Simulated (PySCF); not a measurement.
## Assigning NMR signals

Geometry:
```csv
atom,x (Å),y (Å),z (Å)
Zr1,0.498,-0.013,-1.447
C2,-0.808,-0.016,0.676
C3,-2.282,-0.081,0.608
O4,-2.904,-1.110,0.669
C5,0.065,-1.138,0.754
C6,1.384,-0.652,0.812
C7,1.339,0.772,0.782
C8,-0.011,1.165,0.707
H9,-2.791,0.909,0.508
H10,-0.260,-2.178,0.750
H11,2.291,-1.256,0.855
H12,2.202,1.436,0.799
H13,-0.388,2.186,0.657
Cl14,2.715,-0.016,-2.217
Cl15,-0.553,1.841,-2.436
Cl16,-0.532,-1.882,-2.410
```

Level of theory: shieldings: GIAO KT2/pcSseg-1 (def2-TZVP on Zr), geometry from PBE0-D3(BJ)/def2-SVP, in PySCF 2.14.0 with density-fitted response routines (gas phase, rapidly exchanging positions averaged, scalar relativity only through the core potential, one computed conformer).

Referencing at the same level of theory: ¹³C (σ = 183.22 ppm) and ¹H (σ = 31.18 ppm) vs TMS.

Problem. Assign these signals to the numbered atoms. ¹³C{¹H} NMR (computed): δ 172.4 (CH), 122.3 (C), 113.1 (CH), 112.3 (CH).

Solution. 
172.4 → C3, carbon bonded to C, O, H
122.3 → C2, carbon bonded to 3 C, Zr
113.1 → C6/C7, carbon bonded to 2 C, Zr, H
112.3 → C5/C8, carbon bonded to 2 C, Zr, H

C6/C7 and C5/C8 lie closer than the usual error of such a calculation, so a measured spectrum could show them in the other order.

Problem. Assign these signals to the numbered atoms. ¹H NMR (500 MHz, computed): δ 9.83 (s, 1H), 7.03 (d, 2H), 6.47 (m, 2H).

Solution. 
9.83 → H9, hydrogen on a carbon bonded to C, O
7.03 → H10/H13, hydrogen on a carbon bonded to 2 C, Zr
6.47 → H11/H12, hydrogen on a carbon bonded to 2 C, Zr

Zr is described by an effective core potential, so it has no shielding of its own here; spin–orbit effects on the atoms bonded to it, which can be large, are absent, and the values of these neighbours are rough. Shifts are as computed, not scaled to solution data. Of 1309 compounds with measured shifts, 239 miss one by over three times the rms of a fit or turn the order of signals round; such compounds aren't used in these exercises. The averaged Cl atoms aren't alike in the static structure (σ from 400 to 434 ppm); the average presumes fast exchange among these sites. Multiplicities follow the n + 1 count of equivalent neighbours, as no J values were calculated; m marks all less simple cases, F and P coupling included.

Run time: the KT2/pcSseg-1 Zr:def2-TZVP NMR shielding run behind this (16 atoms in its input) needed 86 s of wall time on one thread of Arm Neoverse V2, with a peak memory of 1.3 GiB. The host was shared with other jobs, which can slow a run.
